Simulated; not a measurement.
Reaction (redistribution): `[NH2][Al]([SH])[O][SiH3]` + `O[SiH2][SiH2]CF` → `[NH2][Al]([SH])[CH2]F` + `O[SiH2][SiH2]O[SiH3]`

Program: an electronic-structure code. Geometries: PBE0-D4/def2-TZVP. ΔE: electronic, gas phase. CBS: MP2 limit from def2 TZ/QZ plus the TZ coupled-cluster correction, frozen cores. DFT in def2-TZVPP. Each species was taken in one conformer, which may not be the lowest.

Task: Is it downhill or uphill in electronic energy at CCSD(T)/CBS, and by how much? (An estimate is asked.)

Result: the program gave: Uphill: ΔE = +0.63 eV.

Task: What do these levels give: ωB97M-V, PBE0, SCS-MP2/def2-TZVPP, CCSD(T)/def2-TZVPP, HF/CBS(def2), CCSD/CBS(def2)? (Estimate.)

Result: the program gave: ωB97M-V 0.61, PBE0 0.64, SCS-MP2/def2-TZVPP 0.65, CCSD(T)/def2-TZVPP 0.65, HF/CBS(def2) 0.65, CCSD/CBS(def2) 0.63 eV.

Largest T1 diagnostic among the species: 0.012.

The D4 term adds −0.04 eV with B3LYP and −0.02 eV with PBE0; it sums over pairs of atoms, weighted by their polarisabilities, and B3LYP, whose exchange is more repulsive, gets the larger term.

B3LYP here is the variant with VWN-RPA as its local correlation; programs differ in this.

Wall times of runs on species here (10 to 13 atoms): PBE0-D4/def2-TZVPP single point (4 runs), 1.6 to 4.9 s each; CCSD(T)/def2-TZVPP single point (4 runs), 54 s to 6 min each. They ran on 4 threads of various AMD EPYC and Arm Neoverse processors. The hosts were shared, so the times are rough. The program was a development build.
